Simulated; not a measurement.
Consider the formal exchange of groups at a B–C bond: `S=CCB1C[SiH2]1` + `CBr` → `BrB1C[SiH2]1` + `CCC=S`.

Isolated molecules relaxed with PBE0-D4/def2-TZVP; ΔE leaves out vibrations. CCSD(T)/CBS adds triple-zeta CCSD(T) − MP2 to the extrapolated MP2 energy (def2 sets, frozen cores). For Br outer-core shells are correlated without core-valence functions, which leaves a few kJ/mol of doubt a bond. Scalar relativity is left out up to krypton. Each species was taken in one conformer, which may not be the lowest.

`S=CCB1C[SiH2]1`:

Z-matrix (Å, degrees):
```
C
C 1 1.482
B 1 1.561 2 112.5
H 1 1.105 2 108.4 3 112.9
H 1 1.092 2 111.6 3 -128.1
S 2 1.610 1 126.0 3 117.3
H 2 1.093 1 114.3 3 -60.6
C 3 1.507 1 135.1 2 -173.0
Si 3 1.929 1 143.1 2 69.0
H 8 1.088 3 124.3 1 -13.4
H 8 1.094 3 118.6 1 136.6
H 9 1.486 3 121.8 1 30.6
H 9 1.479 3 126.2 1 -144.8
```

`CBr`:

```xyz
5

C    -0.129    0.045    0.125
Br    1.218   -0.423   -1.178
H     0.106    1.033    0.510
H    -0.101   -0.697    0.917
H    -1.094    0.043   -0.374
```

`BrB1C[SiH2]1`:

Cartesian coordinates in Å:
```
Br 0.918 2.746 0.264
B 0.330 0.960 0.404
C -0.909 0.224 -0.040
Si 0.728 -0.864 -0.055
H -1.416 -0.399 0.704
H -1.602 0.590 -0.794
H 0.498 -2.038 0.816
H 1.453 -1.219 -1.300
```

`CCC=S`:

Z-matrix (Å, degrees):
```
C
C 1 1.528
H 1 1.092 2 110.7
H 1 1.091 2 110.4 3 119.8
H 1 1.093 2 111.4 3 -120.2
C 2 1.486 1 111.5 3 63.3
H 2 1.091 1 111.2 3 -59.4
H 2 1.099 1 108.8 3 -178.2
S 6 1.608 2 126.5 1 -119.8
H 6 1.095 2 114.4 1 59.1
```

| species | CCSD(T)/def2-TZVPP energy (Eh) |
| --- | --- |
| `S=CCB1C[SiH2]1` | -829.79982 |
| `CBr` | -2612.54254 |
| `BrB1C[SiH2]1` | -2926.95560 |
| `CCC=S` | -515.42023 |

(1) Work out ΔE.

Largest T1 diagnostic among the species: 0.016.

## Answers

(1) ΔE = (-2926.95560) + (-515.42023) − (-829.79982) − (-2612.54254) = -0.03347 Eh = -21.0 kcal/mol. CCSD(T)/CBS gives -21.0 kcal/mol.

Wall-clock times of runs on species here (5 to 13 atoms): PBE0-D4/def2-TZVPP single point (4 runs), 1.7 to 3.7 s each on 2 to 4 threads; PBE0-D4/def2-TZVP relaxation (4 runs), 9 to 51 s each on 2 to 4 threads; CCSD(T)/def2-TZVPP single point (4 runs), 6 s to 7.7 min each on 2 to 4 threads; PBE0-D4/def2-TZVP vibrational analysis (3 runs), 26 s to 2.4 min each on 2 threads. They ran on various AMD EPYC, Arm Neoverse and Intel Xeon processors (where recorded). Some hosts were shared, so the times are rough. The program was a development build.
